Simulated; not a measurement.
This geometry of C₂H₆O₃Si (12 atoms, charge 0, multiplicity 1) is a first-order saddle point.

Computed with RKS B3LYP/STO-3G.

```xyz
12
Properties=species:S:1:pos:R:3
O 0.005 -1.971 2.217
C 1.080 -1.527 1.754
O 1.246 -0.851 0.537
Si -0.193 -0.593 -0.417
C -0.295 1.284 -0.680
O -1.349 1.542 -1.684
H 2.090 -1.605 2.245
H 0.040 -1.264 -1.677
H -1.395 -1.097 0.210
H 0.694 1.668 -1.014
H -0.516 1.790 0.286
H -1.331 2.569 -1.744
```

**Question.** Which two structures does it join? (They come from a converged band through this point; their orientation in space is the band's.)

**Answer.** No bond is made or broken. The dihedral C2–O3–Si4–H9 goes from -61 to 62°.

Image 0:

```xyz
12
Properties=species:S:1:pos:R:3
O 0.179 -0.460 2.143
C 1.179 -1.038 1.649
O 1.292 -1.339 0.288
Si -0.157 -0.835 -0.563
C -0.392 1.050 -0.509
O -1.318 1.412 -1.603
H 2.095 -1.383 2.199
H 0.114 -1.261 -1.916
H -1.316 -1.534 -0.050
H 0.594 1.554 -0.622
H -0.786 1.349 0.486
H -1.408 2.428 -1.468
```

Image 8:

```xyz
12
Properties=species:S:1:pos:R:3
O 0.491 -2.806 0.882
C 1.213 -1.886 1.342
O 1.047 -0.546 0.979
Si -0.278 -0.422 -0.167
C -0.331 1.440 -0.521
O -1.408 1.687 -1.503
H 2.057 -1.992 2.074
H 0.009 -1.158 -1.379
H -1.524 -0.858 0.427
H 0.658 1.778 -0.904
H -0.504 1.999 0.426
H -1.352 2.707 -1.621
```

**Question.** How far does it lie above each of them?

**Answer.** 0.124 eV above the first and 0.105 eV above the second. This is the barrier of this one path; another mechanism may lie lower. Limits of this set-up: minimal basis.

The run took 2 min on 1 thread of Intel(R) Xeon(R) Platinum 8488C (Sapphire Rapids) (shared host), peak memory 0.13 GiB.
